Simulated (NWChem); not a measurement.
# C2H6AlN; SMILES of its parts C(C)#N.[AlH3]

```xyz
10

Al     1.8781     0.1013     0.6899
H      2.3169    -1.4392     0.6117
H      2.5366     1.1145    -0.3648
H      1.4802     0.6854     2.1296
C     -2.3606    -0.2425    -1.1576
C     -1.0383    -0.1354    -0.5827
N      0.0147    -0.0501    -0.1245
H     -2.6057    -1.3000    -1.3323
H     -2.3954     0.2990    -2.1138
H     -3.1010     0.1909    -0.4701
```
Atoms are numbered in this order, from 1.

Coordinates come from a PBE0/def2-SVP optimisation.

### Question
List the 6 lowest vertical singlet excitations and the 6 lowest triplet ones from PBE/6-31G* (spherical d), full TDDFT (NWChem).

### Answer
| state | energy (eV) | oscillator strength | leading excitation (squared amplitude) |
|---|---|---|---|
| S1 | 4.22 | 0.000 | HOMO → LUMO (0.40) |
| S2 | 4.31 | 0.006 | HOMO−1 → LUMO+1 (0.46) |
| S3 | 4.31 | 0.006 | HOMO−1 → LUMO (0.46) |
| S4 | 4.68 | 0.192 | HOMO−1 → LUMO (0.39) |
| S5 | 6.14 | 0.005 | HOMO → LUMO+2 (0.98) |
| S6 | 6.14 | 0.005 | HOMO−1 → LUMO+2 (0.98) |
| T1 | 4.05 | spin-forbidden | HOMO → LUMO+1 (0.40) |
| T2 | 4.13 | spin-forbidden | HOMO−1 → LUMO (0.46) |
| T3 | 4.13 | spin-forbidden | HOMO → LUMO (0.46) |
| T4 | 4.22 | spin-forbidden | HOMO−1 → LUMO+1 (0.41) |
| T5 | 5.84 | spin-forbidden | HOMO → LUMO+2 (0.97) |
| T6 | 5.84 | spin-forbidden | HOMO−1 → LUMO+2 (0.97) |
